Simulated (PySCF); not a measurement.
Order these species by their calculated properties.

Each SMILES stands for a single optimised conformer of the isolated species (atoms past krypton carry core potentials, spin–orbit coupling is left out). Electronic properties by PySCF.

Dipoles, sizes and rotational constants follow the conformer. The torsions of the flexible species, by atom-mapped SMILES:
- `[CH3:1][O:2][SiH2:3][NH:4][SiH2:5][C:6]#[N:7]`: C1–O2–Si3–N4 180°, O2–Si3–N4–Si5 -178°, Si3–N4–Si5–C6 180°
- `[CH2:1]=[CH:2][S:3]([CH3:4])(=[O:5])=[O:6]`: C1–C2–S3–C4 -115°
- `[CH3:1][C:2](=[O:3])[SiH2:4][C:5]#[C:6][SiH3:7]`: C1–C2–Si4–C5 -11°
- `[CH:1]#[C:2]/[C:3]([F:4])=[C:5](\[C:6]#[CH:7])[C:8](=[CH2:9])[CH3:10]`: C3–C5–C8–C9 -176°
- `[SiH3:1][O:2][C:3]1=[CH:4][CH:5]=[CH:6][SiH2:7]1`: Si1–O2–C3–C4 180°
- `[CH3:1][O:2][C:3](=[S:4])[O:5][CH3:6]`: C1–O2–C3–S4 0°, O2–C3–O5–C6 0°
- `[O:1]=[CH:2][CH2:3][CH2:4][Br:5]`: O1–C2–C3–C4 -1°, C2–C3–C4–Br5 180°

The conformers of `C#C[Si@H]1CC[SiH2]O1` aren't listed.

Problem. Rank by electronic spatial extent ⟨r²⟩ about the centre of nuclear charge, lowest first (B3LYP/def2-SVPD at PBE0-D3(BJ)/def2-SVP geometries).
A. `CO[SiH2]N[SiH2]C#N`
B. `CC(=O)[SiH2]C#C[SiH3]`
C. `FC=C1CCC1`
D. `C=CS(C)(=O)=O`
E. `O=c1[nH]c(=O)[nH]c(=O)[nH]1`
F. `F[C@@H]1[C@H]2C[C@@]12C`
G. `C#CC(C)(C)F`

Solution. F (525 bohr²), G (576 bohr²), C (622 bohr²), D (633 bohr²), E (1042 bohr²), A (1849 bohr²), B (1923 bohr²).

Problem. Give the two extremes of that set in Å².

Solution. `C[C@@]12C[C@@H]1[C@H]2F`: 147 Å²; `CC(=O)[SiH2]C#C[SiH3]`: 538 Å².

Problem. Rank by static isotropic polarisability, highest first (CAM-B3LYP/def2-SVPD at PBE0-D3(BJ)/def2-SVP geometries).
A. `C1=C(O[SiH3])[SiH2]C=C1` (C4H8OSi2)
B. `CCCl` (C2H5Cl)
C. `[GeH3][c]1cccs1` (C4H6GeS)
D. `C#C/C(F)=C(\C#C)C(=C)C` (C9H7F)
E. `N#CC([SiH3])([SiH3])[SiH3]` (C2H9NSi3)
F. `[NH]=[Mo](=[NH])([F])[F]` (F2H2MoN2)
G. `O=CCCBr` (C3H5BrO)
H. `COC(=S)OC` (C3H6O2S)

Solution. D (115.8 au), E (107.5 au), A (101.8 au), C (94.2 au), H (69.6 au), G (61.8 au), F (53.6 au), B (41.4 au).

Problem. Give the two extremes of that set as polarisability volumes in Å³.

Solution. `CCCl` (ethyl chloride): 6.13 Å³; `C#C/C(F)=C(\C#C)C(=C)C`: 17.17 Å³.

Problem. Rank by dipole moment, lowest first (B3LYP/def2-SVPD at PBE0-D3(BJ)/def2-SVP geometries).
A. `C=CS(C)(=O)=O`
B. `O=c1[nH]c([nH]c(=O)[nH]1)=O`
C. `[C@@H]12[C@@H](F)[C@]1(C)C2`
D. `C#CC(C)(C)F`
E. `CC(=O)[SiH2]C#C[SiH3]`
F. `CO[SiH2]N[SiH2]C#N`

Solution. B (0.00 D), C (1.66 D), D (1.95 D), E (2.79 D), F (4.46 D), A (4.70 D).

Problem. Rank by vertical ionisation energy, highest first (ΔSCF B3LYP/def2-SVPD at PBE0-D3(BJ)/def2-SVP geometries).
A. `CC(=O)[SiH2]C#C[SiH3]`
B. `CO[SiH2]N[SiH2]C#N`
C. `FC=C1CCC1`
D. `C=CS(C)(=O)=O`
E. `C#CC(C)(C)F`

Solution. D (10.45 eV), E (10.35 eV), B (9.83 eV), C (9.07 eV), A (8.91 eV).

Problem. Give the two extremes of that set in kJ/mol.

Solution. `CC(=O)[SiH2]C#C[SiH3]`: 860 kJ/mol; `C=CS(C)(=O)=O`: 1009 kJ/mol.

Problem. Rank by HOMO energy, lowest first (CAM-B3LYP/def2-SVPD at PBE0-D3(BJ)/def2-SVP geometries).
A. `COC(=S)OC` (C3H6O2S)
B. `N#CC([SiH3])([SiH3])[SiH3]` (C2H9NSi3)
C. `C#C/C(F)=C(\C#C)C(=C)C` (C9H7F)
D. `[GeH3][c]1cccs1` (C4H6GeS)
E. `C#C[Si@H]1CC[SiH2]O1` (C4H8OSi2)
F. `CCCl` (C2H5Cl)

Solution. B (-9.99 eV), F (-9.82 eV), E (-9.33 eV), D (-8.17 eV), A (-7.90 eV), C (-7.69 eV).

Problem. Rank by HOMO–LUMO gap, highest first (CAM-B3LYP/def2-SVPD at PBE0-D3(BJ)/def2-SVP geometries).
A. `N#CC([SiH3])([SiH3])[SiH3]` (C2H9NSi3)
B. `O=CCCBr` (C3H5BrO)
C. `C#C[Si@@H]1O[SiH2]CC1` (C4H8OSi2)
D. `c1c[c](sc1)[GeH3]` (C4H6GeS)
E. `CCCl` (C2H5Cl)
F. `[NH]=[Mo](=[NH])([F])[F]` (F2H2MoN2)
G. `COC(=S)OC` (C3H6O2S)

Solution. E (11.10 eV), A (10.45 eV), C (9.92 eV), B (9.29 eV), F (8.69 eV), D (8.49 eV), G (8.29 eV).

Problem. By how much do the two ends of that ranking differ?

Solution. By 2.81 eV, between `CCCl` (ethyl chloride) and `COC(=S)OC`.

Wall times: TDDFT CAM-B3LYP/def2-SVPD (9 runs, 7 to 17 atoms), 14 s to 9.7 min each; TDDFT B3LYP/def2-SVPD (7 runs, 12 to 15 atoms), 26 s to 3.4 min each. They ran on one thread of various Arm Neoverse and Intel Xeon processors (where recorded). Each time covers all that its run computed. Some hosts were shared with other jobs.
